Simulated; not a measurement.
Values are calculated unless marked as measured or tabulated.
All-electron atom: At+ in [Hg] 6p4 (the NIST ground configuration). Code: a radial shooting solver on a logarithmic mesh with Libxc functionals. Model: Dirac Kohn-Sham, PBE, spin-unpolarised, spherical densities, point nucleus; open shells are shared between the two j in proportion to 2j + 1; speed of light set to 1370.36 atomic units (10 times the physical value, a model run).

Normalised radial functions P(r) = r R(r) (large component), r in bohr:

r,5d3/2,6p1/2
0.001082,0.0000,0.0006
0.00126,0.0000,0.0008
0.001467,0.0000,0.0010
0.001694,0.0000,0.0013
0.001972,0.0001,0.0018
0.002296,0.0001,0.0024
0.002673,0.0001,0.0031
0.003112,0.0002,0.0042
0.003623,0.0003,0.0055
0.004217,0.0005,0.0072
0.00491,0.0007,0.0095
0.005715,0.0011,0.0124
0.006654,0.0017,0.0162
0.007746,0.0026,0.0209
0.009018,0.0039,0.0267
0.01041,0.0058,0.0335
0.01212,0.0087,0.0420
0.01411,0.0130,0.0520
0.01643,0.0192,0.0633
0.01913,0.0281,0.0757
0.02227,0.0406,0.0883
0.02592,0.0579,0.1001
0.03018,0.0812,0.1094
0.03513,0.1116,0.1139
0.0409,0.1501,0.1109
0.04762,0.1965,0.0977
0.05543,0.2491,0.0721
0.06453,0.3040,0.0335
0.07453,0.3517,-0.0132
0.08676,0.3874,-0.0680
0.101,0.3949,-0.1190
0.1176,0.3602,-0.1533
0.1369,0.2718,-0.1577
0.1594,0.1267,-0.1227
0.1855,-0.0641,-0.0483
0.216,-0.2729,0.0524
0.2514,-0.4566,0.1529
0.2927,-0.5655,0.2193
0.3408,-0.5570,0.2220
0.3967,-0.4112,0.1480
0.4618,-0.1412,0.0102
0.5334,0.1879,-0.1454
0.6209,0.5483,-0.2865
0.7228,0.8522,-0.3550
0.8415,1.0429,-0.3196
0.9796,1.0938,-0.1792
1.14,1.0156,0.0367
1.328,0.8474,0.2796
1.546,0.6399,0.4985
1.799,0.4383,0.6542
2.095,0.2716,0.7252
2.439,0.1509,0.7088
2.839,0.0741,0.6201
3.279,0.0333,0.4953
3.817,0.0122,0.3528
4.443,0.0038,0.2257
5.173,0.0010,0.1284
6.022,0.0002,0.0636
7.011,0.0000,0.0269
8.161,0.0000,0.0095

5d3/2: eigenvalue -53.406 eV, 2 radial nodes at r = 0.177, 0.492 bohr, <r> = 1.10 bohr, 90 % of the charge inside 1.63 bohr. 6p1/2: eigenvalue -14.466 eV, 4 radial nodes at r = 0.0717, 0.200, 0.466, 1.11 bohr, <r> = 2.53 bohr, 90 % of the charge inside 3.70 bohr.

Timing: the calculation behind this took 0.19 s of wall time on one thread (processor not recorded).
